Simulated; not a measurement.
Removal energies from the radon ion Rn7+, [Xe] 4f14 5d10 6s1, by Delta-SCF beside the eigenvalue of the level emptied. Calculated with a radial shooting solver on a logarithmic mesh with Libxc functionals: scalar-relativistic Kohn-Sham, PBE, spin-polarised, spherical densities, finite nucleus; Fermi nuclear charge, rms radius of each element as measured or else 0.836 A^(1/3) + 0.57 fm. Open shells are filled with parallel spins first.

removed from              final configuration  Delta-SCF (eV)  -eigenvalue (eV)
6s                             [Xe] 4f14 5d10          105.39            98.965
5d                          [Xe] 4f14 5d9 6s1          140.31            130.58
5p            [Kr] 4d10 4f14 5s2 5p5 5d10 6s1          224.41            213.43
5s            [Kr] 4d10 4f14 5s1 5p6 5d10 6s1          299.34            287.46

Cost: 5 timed runs behind this needed 0.35 to 0.36 s of wall time each (median 0.36 s), on one thread (processor not recorded).
